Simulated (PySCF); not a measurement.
A GIAO shielding run with PySCF (density fitting, non-relativistic, gas phase) on butyl propanoate, C$_{7}$H$_{14}$O$_{2}$:

```
{"job": {"kind": "nmr", "xc": "PBE", "basis": "pcSseg-1", "pop": false}, "charge": 0, "multiplicity": 1}
C     -3.680188    -0.670290     0.638564
C     -2.681391     0.466503     0.494267
C     -1.338632     0.015923    -0.063961
C     -0.366633     1.167218    -0.225364
O      0.873258     0.746271    -0.787729
C      1.783490     0.245674     0.058171
O      1.605429     0.136788     1.243872
C      3.042730    -0.145268    -0.670017
C      4.083503    -0.768229     0.237813
H     -4.634714    -0.319564     1.059039
H     -3.292078    -1.458323     1.303482
H     -3.896421    -1.138120    -0.335306
H     -2.522454     0.945793     1.476305
H     -3.105723     1.250944    -0.157940
H     -0.888380    -0.732154     0.609138
H     -1.479955    -0.473750    -1.043074
H     -0.759423     1.919112    -0.925635
H     -0.178168     1.649256     0.746643
H      3.423246     0.762658    -1.168012
H      2.750293    -0.820279    -1.491375
H      3.710060    -1.700047     0.686551
H      5.002971    -0.997467    -0.319683
H      4.338258    -0.090498     1.065081
```

Hardware: 1 thread of an Arm Neoverse V1, shared host.

(1) How large is the calculation?

(2) How long does it take?

(3) And these other runs on the same molecule and hardware: GIAO shielding at PBE0/pcSseg-1?

Results:

(1) 72 electrons, 223 basis functions and 1151 auxiliary functions.

(2) 58 s of wall time, with 16 SCF cycles. Times on a shared host scatter by some tens of per cent.

(3) PBE0/pcSseg-1: 223 functions, 47 s.
